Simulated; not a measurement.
All-electron atom: the protactinium ion Pa3+ in [Rn] 5f2.

Calculated with a radial shooting solver on a logarithmic mesh with Libxc functionals: Dirac Kohn-Sham, BLYP, spin-unpolarised, spherical densities, finite nucleus; open shells fill j = l - 1/2 first; Fermi nuclear charge, rms radius 5.6995 fm.

Energy parts (Ry):
| part | energy |
|---|---|
| total | -54572.7321 |
| kinetic | 66363.1673 |
| electron-nucleus | -140258.2153 |
| Hartree | 20261.4805 |
| exchange-correlation | -939.1646 |

Orbitals (lengths in bohr, moments of r in powers of bohr):
orbital	occ.	eigenvalue (Ry)	<r>
1s1/2	2	-8280.370	0.01388
2s1/2	2	-1541.475	0.05750
2p1/2	2	-1487.422	0.04660
2p3/2	4	-1220.926	0.05669
3s1/2	2	-388.7825	0.1496
3p1/2	2	-363.8816	0.1406
3p3/2	4	-302.6654	0.1588
3d3/2	4	-262.5069	0.1370
3d5/2	6	-250.0100	0.1424
4s1/2	2	-99.46221	0.3258
4p1/2	2	-88.21952	0.3242
4p3/2	4	-72.35027	0.3605
4d3/2	4	-54.24462	0.3579
4d5/2	6	-51.31657	0.3688
4f5/2	6	-27.54211	0.3597
4f7/2	8	-26.78742	0.3651
5s1/2	2	-23.12528	0.6829
5p1/2	2	-18.79300	0.7116
5p3/2	4	-15.09661	0.7910
5d3/2	4	-8.73399	0.8917
5d5/2	6	-8.18936	0.9203
6s1/2	2	-4.93962	1.507
6p1/2	2	-3.68989	1.678
6p3/2	4	-3.07024	1.893
5f5/2	2	-1.77861	1.485
5f7/2	0	-1.72379	1.521

The highest occupied level is 5f5/2 at -24.199 eV. The density falls to 0.001 e/bohr^3 at r = 3.66 bohr. Summed over all electrons, <r^2> = 52.40 bohr^2, which gives a Langevin (diamagnetic) susceptibility term of -41.5 x 10^-6 cm^3/mol.

Time and hardware: the calculation behind this took 0.19 s (wall time) on one thread (processor not recorded).
